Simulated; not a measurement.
Reactions of C₃H₈ClGaO, SMILES `CC(C)[O][GaH][Cl]`.

Isolated molecules relaxed with PBE0-D4/def2-TZVP; ΔE leaves out vibrations. CCSD(T)/CBS adds triple-zeta CCSD(T) − MP2 to the extrapolated MP2 energy (def2 sets, frozen cores). This one scheme is used for every species, atoms too. Open shells (•) are unrestricted, without spin–orbit coupling. Spin–orbit coupling would lower the free atoms: a little for C, Cl, O; clearly for Ga. For Ga outer-core shells are correlated without core-valence functions, so the limit isn't a true one: a few kJ/mol of doubt a bond, and 10 to 20 or more in all where bonds break to atoms. Scalar relativity is left out up to krypton. Each species was taken in one conformer, which may not be the lowest.

```
                                                                 reaction  CCSD/CBS(def2) (eV)
                   `CC(C)[O][GaH][Cl]` + NH₃ → `CC(C)N` + `[OH][GaH][Cl]`                -0.11
                           `CC(C)[O][GaH][Cl]` → `[OH][GaH][Cl]` + `C=CC`                 0.64
`CC(C)[O][GaH][Cl]` + `[NH2][AlH2]` → `CC(C)[NH][AlH2]` + `[OH][GaH][Cl]`                -0.09
                    `CC(C)[O][GaH][Cl]` + H₂O → `CC(C)[O][GaH][OH]` + HCl                 0.67
                        `CC(C)[O][GaH][Cl]` → `C[CH]C`• + `[O][GaH][Cl]`•                 4.28
                       `CC(C)[O][GaH][Cl]` → 3 C• + Cl• + Ga• + 8 H• + O•                52.83
                     `CC(C)[O][GaH][Cl]` + H–F → `CC(C)[O][GaH][F]` + HCl                 0.34
                           `CC(C)[O][GaH][Cl]` → `[Cl][GaH2]` + `CC(C)=O`                 1.40
                         `CC(C)[O][GaH][Cl]` → `[Cl][GaH]`• + `CC(C)[O]`•                 4.31
```

Give the CCSD(T)/CBS values in the same order. (Estimate.)

The calculation gave: -0.08, 0.67, -0.08, 0.66, 4.45, 53.59, 0.34, 1.44, 4.45 eV.

Largest T1 diagnostic: 0.017, for `CC(C)[O]`•.

Wall-clock times of runs on species here (2 to 15 atoms): PBE0-D4/def2-TZVP relaxation (18 runs), 0.65 to 90 s each on 2 to 4 threads, plus one NVIDIA H100 GPU for 3 of the runs; PBE0-D4/def2-TZVP vibrational analysis (15 runs), 0.8 s to 4.3 min each on 2 to 4 threads. They ran on various AMD EPYC and Arm Neoverse processors (where recorded). Some hosts and some GPUs were shared with other jobs. The program was a development build.
